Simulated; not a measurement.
C2H6GeS, SMILES `C[CH2][Ge][SH]`, relaxed with RKS PBE-D4/def2-SVP in the Gaussian-basis code of the program from a rough embedded geometry. The force threshold is 0.03 eV/Å; the program also tests the step.

Charge 0, multiplicity 1.

Start:

```xyz
10

C     0.357   -0.975   -0.181
C     0.957    0.346   -0.001
Ge   -0.217    1.434    1.060
S    -2.208    1.820    0.055
H     1.054   -1.661   -0.799
H     0.181   -1.540    0.797
H    -0.618   -0.958   -0.727
H     1.898    0.272    0.534
H     1.119    0.823   -0.942
H    -2.522    0.439    0.205
```

```tsv
step	energy (eV)	largest force (eV/Å)	largest move (Å)
1	-69496.6823	2.423	0.000
2	-69497.1946	1.029	0.195
3	-69497.4035	0.641	0.200
4	-69497.5601	0.659	0.195
5	-69497.6651	0.361	0.200
6	-69497.6896	0.533	0.137
7	-69497.6983	0.153	0.078
8	-69497.7034	0.084	0.062
9	-69497.7054	0.050	0.035
10	-69497.7080	0.099	0.097
11	-69497.7097	0.107	0.049
12	-69497.7100	0.368	0.188
13	-69497.7196	0.182	0.037
14 (rejected)	-69497.7066	0.357	0.166
15	-69497.7277	0.095	0.083
16	-69497.7334	0.070	0.097
17	-69497.7350	0.155	0.115
18 (rejected)	-69497.7289	0.197	0.093
19	-69497.7379	0.009	0.035
20	-69497.7383	0.015	0.036
```

End:

```xyz
10

C     0.204   -0.931   -0.304
C     0.910    0.386   -0.008
Ge   -0.070    2.046    0.645
S    -2.206    1.317    0.701
H     0.910   -1.712   -0.658
H    -0.301   -1.340    0.597
H    -0.569   -0.817   -1.094
H     1.711    0.255    0.758
H     1.453    0.765   -0.906
H    -2.042    0.030    0.270
```

Hardware: 4 threads of an Intel Xeon 6975P-C on a shared host. Wall time 13 s, peak host memory 0.17 GiB.
